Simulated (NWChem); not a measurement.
```csv
,SMILES,formula,geometry optimised at
A,ClC(Cl)Br,CHBrCl2,PBE0/def2-SVP
B,C(F)Br,CH2BrF,PBE0/def2-SVP
C,C[Si](C)(C)Cl,C3H9ClSi,PBE0/def2-SVP
D,C=CI,C2H3I,PBE0/def2-SVP
```

Question: Rank by dipole moment, lowest first, as NWChem gives it at B3LYP/def2-TZVPD; def2 core potentials past Kr.

Answer: A (1.00 D), D (1.26 D), B (1.73 D), C (2.27 D)
